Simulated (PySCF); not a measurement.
From one molecule to another.

First species: C₃H₁₃OPSi₂.
SMILES: `[Si@]([SiH3])(CC)(P)OC`

Second species: C6H21BN3P.
Bonds: B1–P2, P2–N3, N3–C4, N3–C5, P2–N6, N6–C7, N6–C8, P2–N9, N9–C10, N9–C11. Hydrogens: H12, H13, H14 on B1; H15, H16, H17 on C4; H18, H19, H20 on C5; H21, H22, H23 on C7; H24, H25, H26 on C8; H27, H28, H29 on C10; H30, H31, H32 on C11.

Levels: PBE0/def2-SVPD for dipole moment, HOMO energy, LUMO energy, HOMO–LUMO gap, static isotropic polarisability and electronic spatial extent ⟨r²⟩ about the centre of nuclear charge; TDDFT PBE0/def2-SVPD for lowest singlet excitation; TDA PBE0/def2-SVPD for lowest triplet excitation (Tamm–Dancoff); PBE0-D3(BJ)/def2-SVP for rotational constant A and rotational constant C. Geometries: PBE0-D3(BJ)/def2-SVP. All species are isolated and taken at one optimised geometry, non-relativistic unless stated; the electronic structure was computed with PySCF and density fitting.

Dipoles, sizes and rotational constants follow the conformer. The torsions of the flexible species, by atom-mapped SMILES:
- `[CH3:1][CH2:2][Si@@:3]([SiH3:4])([PH2:5])[O:6][CH3:7]`: C1–C2–Si3–Si4 -60°, C2–Si3–O6–C7 72°, H–P5–Si3–C2 -76°, H–P5–Si3–C2 -170°
- `[BH3-:1][P+:2]([N:3]([CH3:4])[CH3:5])([N:6]([CH3:7])[CH3:8])[N:9]([CH3:10])[CH3:11]`: B1–P2–N3–C4 174°, B1–P2–N6–C7 69°, B1–P2–N9–C10 -174°

Q: Which of the two has the higher S1 energy, and by how much?

A: The first: 5.80 eV against 5.74 eV, a difference of 0.06 eV.

Q: Which has the higher T1 energy?

A: The second: 5.65 eV against 5.00 eV, a difference of 0.65 eV.

Q: Which of the two has the higher ⟨r²⟩, and by how much?

A: The second: 2077 bohr² against 1627 bohr², a difference of 450 bohr².

Q: Which has the higher HOMO–LUMO gap?

A: The first: 6.91 eV against 6.78 eV, a difference of 0.13 eV.

Q: Which of the two has the higher rotational constant A, and by how much?

A: The first: 1.223 GHz against 0.983 GHz, a difference of 0.240 GHz.

Q: Which has the higher static isotropic polarisability?

A: The second: 141.6 au against 127.4 au, a difference of 14.2 au.

Q: Which of the two has the higher LUMO energy, and by how much?

A: The second: 0.33 eV against -0.13 eV, a difference of 0.46 eV.

Q: Which of the two has the higher HOMO energy, and by how much?

A: The second: -6.45 eV against -7.04 eV, a difference of 0.59 eV.

On the first: In atomic units the dipole is 0.65 e·bohr (1 au = 2.5417 D). S1 lies 1.11 eV below the HOMO–LUMO gap; its leading configuration is HOMO→LUMO, weight 0.69.

On the second: The polarisability is 20.99 Å³ as a volume (1 au = 0.148185 Å³), or 1.45 au for each of the 98 electrons. No computed singlet falls in the visible range (750 to 380 nm, 1.65 to 3.26 eV); S1 lies 2.48 eV above its blue end.

Wall times with 20 to 32 atoms in the input: TDDFT PBE0/def2-SVPD (2 runs), 5.5 to 8.2 min each; PBE0-D3(BJ)/def2-SVP geometry optimisation (2 runs), 6 to 8.8 min each. They ran on one thread of AMD EPYC or Arm Neoverse V1. This isn't a like-for-like benchmark. The hosts were shared with other jobs, which can slow a run.
